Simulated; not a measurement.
Consider the ligand exchange at the Si–Cl bond: `Cl[SiH](Cl)Cl` + CH₃OH → `CO[SiH](Cl)Cl` + HCl.

Isolated molecules relaxed with PBE0-D4/def2-TZVP; ΔE leaves out vibrations. CCSD(T)/CBS is the MP2 limit (def2-TZVPP, def2-QZVPP) plus CCSD(T) − MP2 in def2-TZVPP, frozen cores. This one scheme is used for every species. Functionals use def2-TZVPP. B3LYP here is the variant with VWN-RPA as its local correlation; programs differ in this. Each species was taken in one conformer, which may not be the lowest.

CCSD(T)/CBS gives -21.3 kJ/mol.

(1) Another level gave -23.4 kJ/mol. Which?
A. B3LYP-D4/def2-TZVPP
B. r2SCAN/def2-TZVPP
C. CAM-B3LYP-D4/def2-TZVPP
D. PBE/def2-TZVPP

Largest T1 diagnostic among the species: 0.010.

## Answers

(1) A. B3LYP-D4 -23.4, r2SCAN -18.3, PBE -10.2, CAM-B3LYP-D4 -27.5 kJ/mol.

Leaving LDA and LC-ωPBE aside and taking each functional with its dispersion term where it has one, the values, not all of them listed here, spread over 14.7 kJ/mol, from CAM-B3LYP-D4 to PBE-D4. LDA lies −9.9 kJ/mol from PBE without D4. The D4 term adds −3.7 kJ/mol with B3LYP and −2.4 kJ/mol with PBE0; it sums over pairs of atoms, weighted by their polarisabilities, and B3LYP, whose exchange is more repulsive, gets the larger term.

CCSD(T)/CBS has its own doubt, a few kJ/mol and more with outer-core shells, so smaller differences from it don't rank the levels.

Wall-clock times of runs on species here (2 to 9 atoms): LC-wPBE/def2-TZVPP single point, 1.2 s on 4 threads; PBE0-D4/def2-TZVP vibrational analysis (4 runs), 1.5 s to 2.3 min each on 2 to 4 threads. They ran on Arm Neoverse V1 or Arm Neoverse V2 (where recorded). Some hosts were shared, so the times are rough. The program was a development build.
